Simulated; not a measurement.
Neutral darmstadtium, configuration [Hg] 5f14 6p5 6d9 7s2 (a chosen configuration; the ground configuration is not known).

All-electron calculation, scalar-relativistic Kohn-Sham, PBE, spin-polarised, spherical densities, point nucleus; open shells are filled with parallel spins first (spin-orbit coupling, left out, can overturn this in heavy ions). Program: a radial shooting solver on a logarithmic mesh with Libxc functionals.

Energy parts (eV):
part                       energy
total                 -1219070.59
kinetic                1614806.91
electron-nucleus      -3251705.55
Hartree                 435810.23
exchange-correlation    -17982.18

Orbitals (lengths in bohr, moments of r in powers of bohr; <r^-3> diverges for s and p1/2; r(max) is where P^2 peaks):
orbital,occ.,eigenvalue (eV),r(max),<r^-3>,<1/r>,<r^4>
1s up,1,-184238.2,0.005465,-,182.8,6.829e-08
1s down,1,-184238.1,0.005465,-,182.8,6.829e-08
2s up,1,-37179.76,0.03530,-,42.98,8.430e-06
2s down,1,-37179.68,0.03530,-,42.98,8.430e-06
2p up,3,-28085.46,0.03265,106700,30.60,0.00001010
2p down,3,-28085.36,0.03265,106700,30.60,0.00001010
3s up,1,-9904.472,0.1021,-,15.30,0.0003007
3s down,1,-9904.410,0.1021,-,15.30,0.0003007
3p up,3,-7477.041,0.1106,27870,11.96,0.0004422
3p down,3,-7476.979,0.1106,27870,11.96,0.0004422
3d up,5,-5988.235,0.09152,2504,10.80,0.0003552
3d down,5,-5988.163,0.09152,2504,10.80,0.0003552
4s up,1,-2796.160,0.2265,-,6.673,0.005647
4s down,1,-2796.059,0.2265,-,6.672,0.005647
4p up,3,-2012.405,0.2531,8023,5.423,0.009138
4p down,3,-2012.306,0.2531,8023,5.423,0.009138
4d up,5,-1445.584,0.2558,677.8,4.857,0.01113
4d down,5,-1445.474,0.2558,677.8,4.858,0.01113
4f up,7,-911.1904,0.2160,158.9,4.502,0.01027
4f down,7,-911.0860,0.2160,158.9,4.502,0.01027
5s up,1,-709.6033,0.4529,-,3.143,0.08324
5s down,1,-709.3805,0.4529,-,3.143,0.08325
5p up,3,-451.2038,0.5187,2253,2.566,0.1528
5p down,3,-451.0101,0.5187,2252,2.566,0.1526
5d up,5,-246.9637,0.5715,166.6,2.186,0.2671
5d down,5,-246.7324,0.5715,166.7,2.187,0.2662
6s up,1,-123.4216,0.9066,-,1.409,1.533
6s down,1,-122.4643,0.9052,-,1.413,1.524
5f up,7,-59.7444,0.6395,27.28,1.731,0.7399
5f down,7,-59.2849,0.6391,27.42,1.736,0.7300
6p up,3,-56.1257,1.106,428.7,1.075,4.066
6p down,2,-54.8550,1.104,430.3,1.076,4.091
7s up,1,-9.0405,2.155,-,0.5012,85.95
7s down,1,-8.5820,2.175,-,0.4929,92.15
6d up,5,-7.7474,1.463,16.76,0.7070,29.10
6d down,4,-6.7603,1.471,16.10,0.6947,33.10

The highest occupied level is 6d down at -6.760 eV. Summed over all electrons, <r^2> = 80.59 bohr^2, which gives a Langevin (diamagnetic) susceptibility term of -63.8 x 10^-6 cm^3/mol. Spin moment in Bohr magnetons: 2.

Timing: the run behind this took 0.4 s of wall time on one thread (processor not recorded).
